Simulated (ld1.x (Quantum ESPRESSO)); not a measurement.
## Logarithmic derivatives: uranium (U), TM

| Item | Value |
| --- | --- |
| Element | uranium |
| Generator | ld1.x (Quantum ESPRESSO) 7.5 |
| Type | norm-conserving Troullier–Martins (Kleinman–Bylander form) |
| Functional | PBEsol |
| Relativity | fully relativistic |
| Frozen core | [Xe] 4f14 |
| Valence charge | 24 |
| Reference configuration | 5d10 5f3 6s2 6p6 6d1 7s2 7p0 |
| Partial waves | 6p (bound): rc 2.80 bohr; 5d (bound): rc 1.20 bohr; 5f (bound): rc 1.55 bohr; 6s (bound): rc 1.40 bohr |
| Local potential | the s channel |
| Core correction | none |

Open shells are filled in proportion to 2j + 1 (rel_dist='average').

Occupied shells without a wave of their own: 6d, 7s. They enter only through the test configuration that unscreens the potential.

The phase is arctan(r·u′/u) with u = r·R(r), unwrapped; energies in Ry, scanned from -9 to 5 Ry. A pole is an energy at which the radial function vanishes at the test radius. The pseudo phase is shifted by a multiple of π to meet the all-electron one at the reference energy, and phase errors are pseudo minus all-electron; the curves can meet again beyond the range given. Levels narrower than the energy grid can be missing from the lists of poles.

```csv
channel,radius (bohr),reference energy (Ry),"poles, all-electron","poles, pseudo",unbroken range about the reference energy with phases within 0.05 rad,phase error 1 Ry above the reference energy (rad)
s,3.03,-3.50,"-3.44, 2.51","-3.44, 2.33",below -0.2,-0.000
p1/2,3.03,-2.20,"-2.06, 3.60","-2.06, 3.41",below 0.2,-0.003
p3/2,3.03,-1.55,"-1.25, 4.56","-1.25, 3.78",below 0.6,-0.005
d3/2,3.03,-7.59,0.80,1.09,below -0.8,+0.000
d5/2,3.03,-7.00,0.95,1.20,below -0.7,+0.000
f5/2,3.03,-0.27,"-0.16, 3.92","-0.16, 4.04",below 1.6,+0.003
f7/2,3.03,-0.21,"-0.08, 3.98","-0.08, 4.10",below 1.6,+0.003
```

An occupied level of the Bessel-basis test differs from the generator's by 1.26 Ry, so cutoffs and ghosts were not judged. The potential misses its own reference levels by up to 0.7 eV.

Phases in the f5/2 channel:

```csv
E (Ry),all-electron,pseudo
-9.00,1.463,1.463
-8.52,1.460,1.460
-8.04,1.457,1.457
-7.56,1.454,1.454
-7.08,1.450,1.450
-6.60,1.446,1.446
-6.12,1.442,1.442
-5.64,1.437,1.437
-5.16,1.431,1.431
-4.68,1.425,1.425
-4.20,1.417,1.417
-3.72,1.408,1.408
-3.24,1.398,1.398
-2.76,1.385,1.385
-2.28,1.368,1.368
-1.80,1.345,1.345
-1.32,1.310,1.310
-0.84,1.237,1.237
-0.36,0.196,0.197
0.12,-1.778,-1.777
0.60,-1.928,-1.926
1.08,-2.155,-2.147
1.56,-2.850,-2.803
2.04,-4.027,-3.983
2.52,-4.431,-4.411
3.00,-4.580,-4.567
3.48,-4.661,-4.649
3.96,-4.717,-4.705
4.44,-4.764,-4.749
4.92,-4.812,-4.791
```

Run time: the run behind this took 12 s of wall time on one thread (processor not recorded).
